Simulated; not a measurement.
Reactions of CH7BGe (`C[BH][GeH3]`).

Gas-phase electronic energies from the program, PBE0-D4/def2-TZVP geometries. CCSD(T)/CBS adds triple-zeta CCSD(T) − MP2 to the extrapolated MP2 energy (def2 sets, frozen cores). This one scheme is used for every species. DFT in def2-TZVPP. Elements past krypton have def2 core potentials. For Ga, Ge, Nb, Sb, Sn outer-core shells are correlated without core-valence functions, which leaves a few kJ/mol of doubt a bond. Scalar relativity is left out up to krypton. Each species was taken in one conformer, which may not be the lowest. Close contacts that the SMILES don't draw, and that count in the energies: H···Al 1.95 Å in `CB[NH][AlH2]`.

```
                                                                                  reaction  CCSD(T)/CBS(def2) (eV)
                                     `C[BH][GeH3]` + `[NH2][AlH2]` → `CB[NH][AlH2]` + GeH₄                   -1.31
                                                  `C[BH][GeH3]` + `BNC` → `BN(C)BC` + GeH₄                   -1.08
                                          `C[BH][GeH3]` + `NC[SiH3]` → `CBNC[SiH3]` + GeH₄                   -1.63
                                `C[BH][GeH3]` + `O[SiH2][SiH3]` → `CBO[SiH2][SiH3]` + GeH₄                       ?
`C[BH][GeH3]` + `C[O][Sn]([CH3])([NH2])[Cl]` → `C[BH][GeH2][Cl]` + `C[O][SnH]([CH3])[NH2]`                    0.37
`C[BH][GeH3]` + `[SiH3][C@H]1[O][Ge@@H]1[Cl]` → `C[B](Cl)[GeH3]` + `[SiH3][CH]1[O][GeH2]1`                       ?
                          `C[BH][GeH3]` + `CO[CH2][SbH2]` → `CB[CH2][SbH2]` + `C[O][GeH3]`                   -1.65
 `C[BH][GeH3]` + `[NH]=[Nb]([NH2])([F])[Cl]` → `N[BH][GeH3]` + `[CH3][Nb](=[NH])([F])[Cl]`                   -0.39
                                  `C[BH][GeH3]` + `[CH3][GaH2]` → `C[BH][GaH][CH3]` + GeH₄                       ?
```

**Question.** Fill in the missing values. (An estimate is asked.)

**Answer.** The program gave: `C[BH][GeH3]` + `O[SiH2][SiH3]` → `CBO[SiH2][SiH3]` + GeH₄: -1.54 eV; `C[BH][GeH3]` + `[SiH3][C@H]1[O][Ge@@H]1[Cl]` → `C[B](Cl)[GeH3]` + `[SiH3][CH]1[O][GeH2]1`: -0.36 eV; `C[BH][GeH3]` + `[CH3][GaH2]` → `C[BH][GaH][CH3]` + GeH₄: +0.07 eV.

Largest T1 diagnostic: 0.020, for `[NH]=[Nb]([NH2])([F])[Cl]`.

Wall times of runs on species here (5 to 15 atoms): PBE0-D4/def2-TZVPP single point (24 runs), 0.7 to 9 s each on 2 to 4 threads, plus one NVIDIA H100 GPU for 2 of the runs; PBE0-D4/def2-TZVP relaxation (24 runs), 2.5 s to 3.9 min each on 2 to 4 threads, plus one NVIDIA H100 GPU for 2 of the runs; PBE0-D4/def2-TZVP vibrational analysis (14 runs), 17 s to 4.1 min each on 2 to 4 threads; CCSD(T)/def2-TZVPP single point (24 runs), 2.4 s to 18 min each on 2 to 4 threads, plus one NVIDIA H100 GPU for 3 of the runs. They ran on various AMD EPYC, Arm Neoverse and Intel Xeon processors (where recorded). Some hosts and some GPUs were shared, and the program was a development build.
